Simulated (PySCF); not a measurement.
# Po⁺ (polonium, charge +1) across methods

[Xe] 4f14 5d10 6s1 6p4, high-spin 4P determinant (an excited configuration). Calculation: PySCF 2.14, in aug-cc-pVTZ-PP with ECP60MDF; a scalar-relativistic core potential.

```tsv
method	E (hartree)	mean ε 6s α (eV)	mean ε 6p α (eV)	mean ε 6p β (eV)	Σ⟨r²⟩ (bohr²)	⟨S²⟩
BHandHLYP	-236.9470	-30.681	-16.738	-14.055	57.72	3.756
PBE0	-237.0534	-28.878	-15.797	-13.375	57.49	3.755
BP86	-237.1957	-26.837	-14.635	-12.844	57.45	3.754
r2SCAN	-237.1610	-27.678	-15.043	-12.668	57.39	3.760
PBE	-237.0654	-26.740	-14.545	-12.654	57.53	3.754
UHF	-236.03700	-34.357	-18.865	-14.325	58.36	3.769
PW91	-237.1534	-26.801	-14.595	-12.716	57.51	3.754
PBEsol	-236.8309	-26.820	-14.575	-12.650	57.44	3.754
LDA	-236.7226	-26.966	-14.649	-12.882	57.52	3.752
```

Energies and moments cover only the electrons outside the core potential. Spin-orbit coupling is strong in this species (close to jj coupling), so the high-spin LS determinant is a model state, not a physical level.
